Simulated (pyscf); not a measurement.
**Concerted two-bond exchange: :HSi–PH–SiH₃ [singlet] → :HSi–SiH₂–PH₂ [singlet]**

Gas phase, singlet surface, charge 0. Bonds broken: P1–Si2, H3–Si6. Bonds formed: P1–H3, Si2–Si6. Optimised with ωB97X-D3(BJ)/def2-SVP in PySCF. Correlated levels are frozen-core, on RHF or UHF. ΔMP2 is the change of the MP2 total energy from the triple- to the quadruple-zeta basis.

Transition state (Å):

```xyz
8

P     -1.6490    -1.1687     0.0202
Si    -1.3839     0.7923     1.0330
H     -0.4097    -0.9912    -1.5240
H     -2.6034    -0.7633    -0.9608
H     -0.2263     0.2091     1.8313
Si    -0.2446     0.4899    -1.0280
H      1.2242     0.4911    -0.8385
H     -0.7952     1.2621    -2.1661
```

One imaginary mode, 623i cm⁻¹; descent along it reached the two sides named.

| bond | change | reactant side (Å) | saddle | product side |
|---|---|---|---|---|
| P1–Si2 | breaks | 2.310 | 2.223 | 2.359 |
| H3–Si6 | breaks | 1.483 | 1.571 | 3.1 |
| P1–H3 | forms | 3.1 | 1.988 | 1.407 |
| Si2–Si6 | forms | 2.6 | 2.374 | 2.352 |

Electronic energies relative to the reactant's lowest minimum found (eV):

```
level                             barrier  reaction energy  reverse barrier
--------------------------------  -------  ---------------  ---------------
ωB97X-D3(BJ)/def2-TZVP               1.22            +0.45             0.77
PBE/def2-TZVP                        0.98            +0.43             0.55
r²SCAN/def2-TZVP                     1.04            +0.44             0.61
B3LYP-D3(BJ)/def2-TZVP               1.12            +0.47             0.65
PBE0-D3(BJ)/def2-TZVP                1.10            +0.44             0.67
M06-2X/def2-TZVP                     1.17            +0.51             0.66
ωB97M-D3(BJ)/def2-TZVP               1.22            +0.55             0.67
HF/def2-TZVP                         1.51            +0.47             1.04
MP2/def2-QZVPP                       1.17            +0.52             0.65
CCSD/def2-TZVPP                      1.26            +0.50             0.75
CCSD(T)/def2-TZVPP                   1.18            +0.50             0.68
CCSD(T)/def2-TZVPP + ΔMP2(QZVPP)     1.17            +0.50             0.67
```

With CCSD(T)/def2-TZVPP + ΔMP2(QZVPP) energies and thermal terms (ideal gas, 1 atm, RRHO with modes under 100 cm⁻¹ raised to 100, one conformer, R ln 2 for rigid chiral ones), in eV:

```tsv
T (K)	ΔH‡	ΔG‡	ΔH	ΔG
298	1.11	1.11	+0.48	+0.46
600	1.10	1.12	+0.51	+0.42
900	1.08	1.14	+0.51	+0.37
1200	1.06	1.16	+0.51	+0.33
```

What is counted as formed (Si–Si) is already present as a longer contact in the reactant, a single molecule folded into a three-membered ring. What is counted as broken (P–Si) persists as a longer contact in the product, also a single molecule folded into such a ring. :HSi–PH–SiH₃ [singlet] is closed by a short Si–Si contact (2.6 Å). :HSi–SiH₂–PH₂ [singlet] is closed by a dative P–Si contact. :HSi–PH–SiH₃ [singlet] lies 0.40 eV over its isomer cyclic H₅PSi₂ (SMILES [SiH2]1[SiH2]P1), and others may lie lower still (electronic energy, ωB97M-D3(BJ)). :HSi–SiH₂–PH₂ [singlet] lies 0.94 eV over its isomer cyclic H₅PSi₂ (SMILES [SiH2]1[SiH2]P1), and others may lie lower still (electronic energy, ωB97M-D3(BJ)). One saddle was located; it need not be the lowest between these sides. The CCSD(T) − MP2 part came from the unnamed code, without density fitting, on the same reference.
